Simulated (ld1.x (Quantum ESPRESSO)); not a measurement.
# Lr: one change to a TM semilocal potential, before and after

* Element: Lr
* Generator: ld1.x (Quantum ESPRESSO) 7.5
* Type: norm-conserving Troullier–Martins (semilocal form)
* Functional: PBEsol
* Relativity: scalar-relativistic
* Frozen core: [Rn] 5f14
* Valence charge: 3
* Reference configuration: 6d1 7s1.5 7p0.5
* Partial waves: 7p (bound): rc 3.20 bohr; 6d (bound): rc 2.35 bohr; 7s (bound): rc 2.80 bohr
* Local potential: the s channel
* Core correction: Bessel-smoothed model core inside 1.65 bohr

All-electron outer shells of the reference configuration (PBEsol, scalar-relativistic, ld1.x):

```tsv
shell	level (eV)	outermost node (bohr)	outermost maximum (bohr)
6p	-30.75	0.72	1.32
5f	-12.61	0.35	0.76
7s	-5.81	1.40	2.87
6d	-1.99	0.86	2.10
7p	-1.49	1.86	4.44
```

Change: wave 7s (bound): rc 2.80 bohr becomes 7s (bound): rc 2.20 bohr.

Cutoffs: the cutoffs (Ry, on a coarse ladder) from which the occupation-weighted sum of valence levels, in a spherical-Bessel basis at the reference potential, stays within 10 and 1 mRy of its value at 400 Ry; they do not see the model core or the augmentation charge, which bear on the density cutoff. Errors are all-electron minus pseudo energies relative to the spin-unpolarised reference configuration.

Q: How do hardness, ghosts and transferability respond?

A: The potential gets harder (12 Ry and 18 Ry → 15 Ry and 35 Ry); of the 7 tests that both files solve, the error grows in 0 and shrinks in 1 by more than 15 % and 0.3 meV (median size 26.7 → 22.7 meV); neither file shows a bound ghost. A smaller radius makes the pseudo-wave follow the all-electron one further in, where it bends more sharply, so more plane waves are needed. A semilocal file is local in each channel, so a ghost entry of none says nothing of the separable form that plane-wave codes build from it.

```csv
quantity,base,changed
"cutoff, loose",12 Ry,15 Ry
"cutoff, tight",18 Ry,35 Ry
loose cutoff by channel (10 mRy a level),"p 6 Ry, d 12 Ry, s 6 Ry","p 6 Ry, d 12 Ry, s 12 Ry"
bound ghosts,none,none
"error for 6d1 7s2 7p0, meV [ΔE -2.12 eV]",-1.2,-1.0
"error for 6d1 7s1 7p0, meV [ΔE 5.90 eV]",-7.6,-6.7
"error for 6d1 7s0 7p0, meV [ΔE 20.06 eV]",-74,-74
"error for 6d1 7s0 7p2, meV [ΔE 6.84 eV]",-32,-34
"error for 6d2 7s0 7p0, meV [ΔE 9.57 eV]",-48,-35
"error for 6d1.5 7s1.5 7p0, meV [ΔE -0.16 eV]",-11,-9.9
"error for 6d2 7s1 7p0, meV [ΔE 1.80 eV]",-27,-23
s: phases at 3.48 bohr within 0.05 rad from the reference energy up to (Ry; the scan ends near 5),1.6,0.8
p: phases at 3.48 bohr within 0.05 rad from the reference energy up to (Ry; the scan ends near 5),0.2,0.2
d: phases at 3.48 bohr within 0.05 rad from the reference energy up to (Ry; the scan ends near 5),1.6,1.6
```

Timing: two timed runs behind this needed 1.7 s of wall time each, on one thread (processor not recorded).
